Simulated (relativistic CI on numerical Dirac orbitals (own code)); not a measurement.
## Inner-shell lines of Ho LIV

Calculated at this level of theory: Dirac-Coulomb-Breit CI, separate exchange-only KLI orbitals for each configuration, a model potential for QED, valence Slater integrals scaled by 0.85 (own radial code, finite nucleus).

Configuration list (outside the closed core 1s2 2s2): 2p6 3s2 3p2, 2p5 3s2 3p2 3d, 2p5 3s2 3p2 4s, 2p5 3s2 3p2 4d, 2p5 3s 3p3 4s, 2p6 3s 3p3. Levels of other configurations are missing.

The table holds the strongest lines. The upper levels have an inner-shell vacancy. Auger decay, open to those above the ionisation limit, is not computed, and radiative decays to configurations outside the model are missing too. Absolute energies can be off by a few tenths of a per cent, and at this charge the scaling can make term splittings too narrow, so close lines can change order. LS names give the leading component, which can be well under half, for lower levels too. Brackets number the levels in order of energy.

```
 E (eV)                       Upper                 Lower   A (s⁻¹)  gA (s⁻¹)
 7192.1   2p5 3s2 3p2 3d 3F°_3 [67]  2p6 3s2 3p2 1D_2 [3]  2.85e+14  2.00e+15
 7192.9  2p5 3s2 3p2 3d 3D°_3 [105]  2p6 3s2 3p2 3P_2 [6]  5.55e+14  3.89e+15
 7196.0   2p5 3s2 3p2 3d 3P°_2 [66]  2p6 3s2 3p2 3P_1 [2]  5.59e+14  2.80e+15
 7203.5   2p5 3s2 3p2 3d 3D°_1 [23]  2p6 3s2 3p2 3P_0 [1]  1.67e+15  5.01e+15
 7207.1   2p5 3s2 3p2 3d 1F°_3 [72]  2p6 3s2 3p2 1D_2 [3]  1.18e+15  8.29e+15
 7208.6  2p5 3s2 3p2 3d 3D°_3 [111]  2p6 3s2 3p2 3P_2 [6]  8.31e+14  5.82e+15
 7209.1   2p5 3s2 3p2 3d 1D°_2 [74]  2p6 3s2 3p2 1D_2 [3]  1.57e+15  7.83e+15
 7209.7   2p5 3s2 3p2 3d 3D°_2 [70]  2p6 3s2 3p2 3P_1 [2]  9.05e+14  4.52e+15
 7210.6  2p5 3s2 3p2 3d 1P°_1 [115]  2p6 3s2 3p2 1S_0 [7]  1.66e+15  4.99e+15
 7210.7   2p5 3s2 3p2 3d 3D°_1 [71]  2p6 3s2 3p2 3P_1 [2]  1.41e+15  4.23e+15
 7212.2   2p5 3s2 3p2 3d 1P°_1 [75]  2p6 3s2 3p2 1D_2 [3]  1.55e+15  4.65e+15
 7213.5  2p5 3s2 3p2 3d 3P°_2 [112]  2p6 3s2 3p2 3P_2 [6]  9.08e+14  4.54e+15
 7217.5  2p5 3s2 3p2 3d 3P°_2 [113]  2p6 3s2 3p2 3P_2 [6]  5.92e+14  2.96e+15
 7218.0  2p5 3s2 3p2 3d 3P°_1 [114]  2p6 3s2 3p2 3P_2 [6]  1.54e+15  4.62e+15
 7228.6  2p5 3s2 3p2 3d 3D°_3 [116]  2p6 3s2 3p2 3P_2 [6]  2.91e+14  2.03e+15
 7999.1  2p5 3s2 3p2 3d 3D°_2 [127]  2p6 3s2 3p2 1D_2 [3]  3.33e+14  1.66e+15
 8002.2  2p5 3s2 3p2 3d 3D°_1 [126]  2p6 3s2 3p2 3P_1 [2]  8.24e+14  2.47e+15
 8002.4  2p5 3s2 3p2 3d 1F°_3 [129]  2p6 3s2 3p2 1D_2 [3]  7.15e+14  5.01e+15
 8006.6  2p5 3s2 3p2 3d 3D°_2 [127]  2p6 3s2 3p2 3P_1 [2]  4.99e+14  2.49e+15
 8010.4  2p5 3s2 3p2 3d 3D°_1 [119]  2p6 3s2 3p2 3P_0 [1]  1.05e+15  3.15e+15
 8011.3  2p5 3s2 3p2 3d 3F°_2 [157]  2p6 3s2 3p2 3P_2 [6]  6.79e+14  3.39e+15
 8013.3  2p5 3s2 3p2 3d 3D°_1 [158]  2p6 3s2 3p2 3P_2 [6]  9.53e+14  2.86e+15
 8015.0  2p5 3s2 3p2 3d 3P°_2 [130]  2p6 3s2 3p2 1D_2 [3]  3.96e+14  1.98e+15
 8016.9  2p5 3s2 3p2 3d 3D°_1 [161]  2p6 3s2 3p2 1S_0 [7]  9.07e+14  2.72e+15
 8018.5  2p5 3s2 3p2 3d 3D°_3 [159]  2p6 3s2 3p2 3P_2 [6]  9.93e+14  6.95e+15
 8018.9  2p5 3s2 3p2 3d 3P°_1 [131]  2p6 3s2 3p2 1D_2 [3]  9.81e+14  2.94e+15
 8022.5  2p5 3s2 3p2 3d 3P°_2 [130]  2p6 3s2 3p2 3P_1 [2]  4.61e+14  2.30e+15
 8026.8  2p5 3s2 3p2 3d 3F°_3 [134]  2p6 3s2 3p2 1D_2 [3]  2.95e+14  2.06e+15
 9296.8  2p5 3s2 3p2 4d 3D°_1 [195]  2p6 3s2 3p2 3P_0 [1]  6.03e+14  1.81e+15
 9298.7  2p5 3s2 3p2 4d 3D°_2 [255]  2p6 3s2 3p2 3P_1 [2]  3.32e+14  1.66e+15
 9301.4  2p5 3s2 3p2 4d 3D°_3 [339]  2p6 3s2 3p2 3P_2 [6]  3.51e+14  2.46e+15
 9303.0  2p5 3s2 3p2 4d 1F°_3 [269]  2p6 3s2 3p2 1D_2 [3]  3.28e+14  2.30e+15
 9304.7  2p5 3s2 3p2 4d 3P°_2 [340]  2p6 3s2 3p2 3P_2 [6]  4.49e+14  2.24e+15
10152.4  2p5 3s2 3p2 4d 3P°_2 [453]  2p6 3s2 3p2 3P_2 [6]  3.51e+14  1.75e+15
10153.1  2p5 3s2 3p2 4d 3D°_3 [454]  2p6 3s2 3p2 3P_2 [6]  3.61e+14  2.53e+15
```

The run behind this took 1.9 s of wall time on one thread (processor not recorded).
